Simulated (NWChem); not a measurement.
System: AlH3OF2; SMILES of its parts O.[F][AlH][F]

```xyz
7

Al    -0.2427    -0.5030     0.0000
H     -0.4883    -2.0647     0.0000
F     -0.4736     0.3828    -1.4288
F     -0.4736     0.3828     1.4288
O      1.7205    -0.0725     0.0000
H      1.7947     0.5188    -0.7815
H      1.7947     0.5188     0.7815
```
Atoms are numbered in this order, from 1.

Results from NWChem. Coordinates come from a PBE-D3(BJ)/def2-SVP optimisation. Atomic charges in e: unrestrained fits to the electrostatic potential beside Mulliken populations; buried atoms are poorly determined by the fit.

What does the run give for B3LYP/def2-SVP? Quantities: ESP Al1; Mulliken Al1; ESP F3; Mulliken F3; ESP F4; Mulliken F4; ESP O5; Mulliken O5; relative RMS misfit of the potential (%).


| Quantity | Result |
|---|---|
| ESP Al1 | 1.06 |
| Mulliken Al1 | 0.87 |
| ESP F3 | -0.48 |
| Mulliken F3 | -0.43 |
| ESP F4 | -0.49 |
| Mulliken F4 | -0.43 |
| ESP O5 | -0.64 |
| Mulliken O5 | -0.22 |
| relative RMS misfit of the potential (%) | 14 |
